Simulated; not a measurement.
Results of a calculation; reference values are marked as such.
All-electron atom: Sg V in [Rn] 5f14 6d2. Code: a radial shooting solver on a logarithmic mesh with Libxc functionals. Model: non-relativistic Kohn-Sham, LDA (Slater exchange, VWN5 correlation), spin-polarised, spherical densities, point nucleus; open shells are filled with parallel spins first (spin-orbit coupling, left out, can overturn this in heavy ions); relativity is left out, which matters for an element this heavy.

Radial electron density D(r) = 4 pi r^2 rho(r):

r (bohr),D(r) (e/bohr),spin D(r)
0.002467,39.14,-0.0000928
0.002872,48.70,-0.000116
0.003317,59.14,-0.000141
0.003862,71.47,-0.000171
0.004496,84.81,-0.000204
0.005192,97.81,-0.000238
0.006044,111.1,-0.000275
0.007037,122.8,-0.000312
0.008192,131.9,-0.000349
0.009461,137.0,-0.000382
0.01101,138.5,-0.000410
0.01282,136.4,-0.000417
0.01481,132.7,-0.000367
0.01724,129.8,-0.000160
0.02007,131.4,0.000412
0.02336,140.1,0.00175
0.02698,155.2,0.00433
0.03141,175.2,0.00936
0.03657,193.2,0.0179
0.04223,202.0,0.0298
0.04916,199.4,0.0462
0.05723,188.2,0.0635
0.06663,178.6,0.0759
0.07695,179.6,0.0758
0.08958,191.6,0.0577
0.1043,203.0,0.0244
0.1204,199.1,-0.00513
0.1402,177.0,-0.00913
0.1632,152.8,0.0300
0.19,146.1,0.0936
0.2195,155.1,0.130
0.2555,158.1,0.102
0.2974,135.2,0.0290
0.3435,97.43,0.000568
0.3999,66.74,0.0804
0.4655,59.64,0.224
0.5419,64.85,0.284
0.6259,64.08,0.182
0.7286,52.33,0.00646
0.8482,36.88,-0.0174
0.9796,25.75,0.234
1.14,18.72,0.726
1.328,14.04,1.22
1.546,9.824,1.48
1.785,6.177,1.40
2.078,3.228,1.07
2.419,1.424,0.662
2.794,0.5601,0.339
3.252,0.1754,0.131
3.786,0.04450,0.0383
4.408,0.008696,0.00812
5.09,0.001370,0.00133
5.926,0.0001322,0.000131

D(r) has 5 maxima, at r = 0.0108, 0.0440, 0.109, 0.244, 0.578 bohr, and minima at 0.0179, 0.0710, 0.184, 0.454 bohr, inside which lie 1.89, 11.42, 31.58, 62.03 electrons.

Time and hardware: the run behind this took 0.33 s of wall time on one thread (processor not recorded).
